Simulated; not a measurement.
Gas-phase electronic energies from the program, PBE0-D4/def2-TZVP geometries. CCSD(T)/CBS adds triple-zeta CCSD(T) − MP2 to the extrapolated MP2 energy (def2 sets, frozen cores). DFT in def2-TZVPP. B3LYP here is the variant with VWN-RPA as its local correlation; programs differ in this. For Ge outer-core shells are correlated without core-valence functions, which leaves a few kJ/mol of doubt a bond. Scalar relativity is left out up to krypton. One conformer a species, not always the lowest.

`C[B]([GeH3])[AlH][F]` + `C=CN[SiH2]Cl` → `C=C[N]([GeH3])[SiH2]Cl` + `C[BH][AlH][F]`  (cleavage of the Ge–B bond)

CCSD(T)/CBS gives -2.3 kcal/mol.

Question: Another level gave +0.7 kcal/mol. Which?
A. B3LYP/def2-TZVPP
B. CCSD/def2-TZVPP
C. B3LYP-D4/def2-TZVPP
D. PBE0/def2-TZVPP

Answer: A. B3LYP 0.7, CCSD/def2-TZVPP -2.6, B3LYP-D4 -1.5, PBE0 1.7 kcal/mol.

Largest T1 diagnostic among the species: 0.013.

From PBE to PBE0 (25 % exact exchange), in def2-TZVPP and without D4, ΔE moves by −1.2 kcal/mol. The D4 term adds −2.1 kcal/mol with B3LYP and −1.2 kcal/mol with PBE0; it sums over pairs of atoms, weighted by their polarisabilities, and B3LYP, whose exchange is more repulsive, gets the larger term.

CCSD(T)/CBS has its own doubt, a few kJ/mol and more with outer-core shells, so smaller differences from it don't rank the levels.

Wall-clock times of runs on species here (9 to 14 atoms): PBE0-D4/def2-TZVPP single point (4 runs), 1.7 to 9 s each on 2 to 4 threads, plus one NVIDIA H100 GPU for one of the runs; PBE0-D4/def2-TZVP vibrational analysis (3 runs), 85 s to 4.2 min each on 2 to 4 threads. They ran on various AMD EPYC and Arm Neoverse processors (where recorded). Some hosts and some GPUs were shared, and the program was a development build.
